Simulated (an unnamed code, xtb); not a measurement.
One start relaxed at several levels (xtb for GFN2-xTB, else the unnamed code in def2-TZVP; correlated levels with the program's default frozen cores; the unnamed code runs restricted): Si(O)H2, start shape: trigonal planar.

```xyz
4

Si     0.0023    -0.0320     0.0294
O     -0.0822     1.1460    -1.0519
H     -1.1339    -0.3441     0.8351
H      1.2138    -0.7700     0.1875
```
Charge 0, spin multiplicity 1.

Bonds are judged by distance (1.2 times the sum of covalent radii, 1.32 for bridging hydrogen, 1.5 where pieces are held stiffly; atoms across a flat four-ring of two O, N, S or halogen bridges, and doubly bridged s-block atoms, are not joined).

```csv
level,first stationary point,lowering from it (kcal/mol),final structure,point group,O–Si bonds (Å),Si–H bonds (Å),lowest mode (cm⁻¹),"rough cost (core-s, shared machine)"
GFN2-xTB,minimum,0.0,"same bonds, trigonal planar",C2v,1.504,1.456,582,-
HF,minimum,0.0,"same bonds, trigonal planar",C2v,1.488,1.469,759,8
MP2,minimum,0.0,"same bonds, trigonal planar",C2v,1.531,1.476,692,20
CCSD(T),minimum,0.0,"same bonds, trigonal planar",C2v,___,___,___,100
```

Estimate the withheld CCSD(T) entries.


- CCSD(T), O–Si bonds (Å): 1.526
- CCSD(T), Si–H bonds (Å): 1.480
- CCSD(T), lowest mode (cm⁻¹): 689

CCSD(T): The T1 diagnostic is 0.022, a warning sign for a single-reference method.
